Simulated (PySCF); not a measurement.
NS, doublet, geometry from GFN2-xTB.

Here is a job for PySCF.
```python
from pyscf import gto, scf, dft

mol = gto.Mole()
mol.atom = '''
    N    -0.000000   -0.000000   -1.018028
    S     0.000000    0.000000    0.445387
'''
mol.basis = '3-21g'
mol.charge = 0
mol.spin = 1
mol.verbose = 4
mol.build()

mf = dft.UKS(mol)
mf.xc = 'blyp'
mf.kernel()
```

What does this run give for the dipole moment, nuclear repulsion energy, <S^2>, Mulliken (on the basis functions themselves) charges in atom order?


The dipole moment is 1.46 D, the nuclear repulsion energy is 40.4997 Eh and the <S^2> is 0.752. The Mulliken (on the basis functions themselves) charges in atom order is N1 -0.43, S2 0.43.

These values belong to the state on which the SCF converged, which isn't shown to be the lowest.
